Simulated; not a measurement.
Cost and result for the atomization energy of CH$_{4}$Cl$_{2}$OSi (`C[Si](O)(Cl)Cl`) (9 atoms, 8 bonds).

```xyz
9

C    -0.369   -0.348   -1.183
Si    0.028    0.008    0.576
O     1.143    1.189    0.628
Cl   -1.652    0.584    1.603
Cl    0.738   -1.669    1.520
H    -1.116   -1.139   -1.253
H     0.532   -0.667   -1.710
H    -0.760    0.551   -1.665
H     1.456    1.490    1.484
```

Total charge 0; spin multiplicity 1. The geometry is a stationary point of PBE0-D4/def2-TZVP. It is one conformer, not always the lowest. Program: an electronic-structure code. All runs use 4 threads of an Arm Neoverse V1 on a shared host. Times are those of one run each, without the atoms' runs, and a repeat can differ threefold. Electronic energies, without spin–orbit coupling; frozen cores. CCSD(T)/CBS adds CCSD(T) − MP2 in def2-TZVPP to the MP2 limit, and its time is that of the two runs behind it. T1 = 0.010. B3LYP takes the VWN-RPA correlation (the form of Gaussian; ORCA's B3LYP/G). HSE06 is the plane-wave form, built on full-range PBE exchange.

CCSD(T)/CBS is a level of theory with its own doubt, some kJ/mol a heavy atom from the limit and from the frozen cores, so smaller differences don't rank the functionals.

```json
{"level": "BLYP-D4/def2-TZVPP", "functions": "244", "wall time": "2.2 s", "atomization (kJ/mol)": "3337.6", "difference from CCSD(T)/CBS": "-53.8", "per bond": "-6.7"}
{"level": "PBE-D4/def2-TZVPP (with forces)", "functions": "244", "wall time": "2.6 s", "atomization (kJ/mol)": "3421.0", "difference from CCSD(T)/CBS": "29.6", "per bond": "3.7"}
{"level": "PBE0-D4/def2-TZVPP", "functions": "244", "wall time": "3.4 s", "atomization (kJ/mol)": "3374.5", "difference from CCSD(T)/CBS": "-16.9", "per bond": "-2.1"}
{"level": "BHLYP-D4/def2-TZVPP", "functions": "244", "wall time": "3.4 s", "atomization (kJ/mol)": "3272.6", "difference from CCSD(T)/CBS": "-118.8", "per bond": "-14.9"}
{"level": "HSE06-D4/def2-TZVPP", "functions": "244", "wall time": "3.8 s", "atomization (kJ/mol)": "3376.8", "difference from CCSD(T)/CBS": "-14.6", "per bond": "-1.8"}
{"level": "CAM-B3LYP-D4/def2-TZVPP", "functions": "244", "wall time": "3.9 s", "atomization (kJ/mol)": "3371.3", "difference from CCSD(T)/CBS": "-20.1", "per bond": "-2.5"}
{"level": "CCSD(T)/def2-SVP", "functions": "102", "wall time": "4.1 s", "atomization (kJ/mol)": "3128.1", "difference from CCSD(T)/CBS": "-263.3", "per bond": "-32.9"}
{"level": "r2SCAN-D4/def2-TZVPP (with forces)", "functions": "244", "wall time": "5.5 s", "atomization (kJ/mol)": "3398.8", "difference from CCSD(T)/CBS": "7.4", "per bond": "0.9"}
{"level": "B3LYP-D4/def2-TZVPP (with forces)", "functions": "244", "wall time": "5.5 s", "atomization (kJ/mol)": "3351.7", "difference from CCSD(T)/CBS": "-39.7", "per bond": "-5.0"}
{"level": "ωB97X-V/def2-TZVPP", "functions": "244", "wall time": "8.5 s", "atomization (kJ/mol)": "3390.9", "difference from CCSD(T)/CBS": "-0.5", "per bond": "-0.1"}
{"level": "MP2/def2-QZVPP", "functions": "444", "wall time": "21 s", "atomization (kJ/mol)": "3438.1", "difference from CCSD(T)/CBS": "46.7", "per bond": "5.8"}
{"level": "CCSD(T)/def2-TZVPP", "functions": "244", "wall time": "2.5 min", "atomization (kJ/mol)": "3289.3", "difference from CCSD(T)/CBS": "-102.1", "per bond": "-12.8"}
{"level": "CCSD(T)/CBS(def2)", "functions": "–", "wall time": "2.9 min", "atomization (kJ/mol)": "3391.4", "difference from CCSD(T)/CBS": "0.0", "per bond": "0.0"}
```

Leaving LDA and LC-ωPBE aside and taking each functional with its dispersion term where it has one, the values spread over 148.5 kJ/mol, from BHLYP-D4 to PBE-D4. LDA lies +444.1 kJ/mol from PBE without D4, its usual overbinding. The D4 term adds +41.1 kJ/mol with B3LYP and +21.5 kJ/mol with PBE0; it sums over pairs of atoms, weighted by their polarisabilities, and B3LYP, whose exchange is more repulsive, gets the larger term. From r2SCAN to r2SCAN0 (25 % exact exchange), in def2-TZVPP and without D4, the atomization energy moves by −51.2 kJ/mol: exact exchange takes away binding that semilocal exchange gives to molecules.
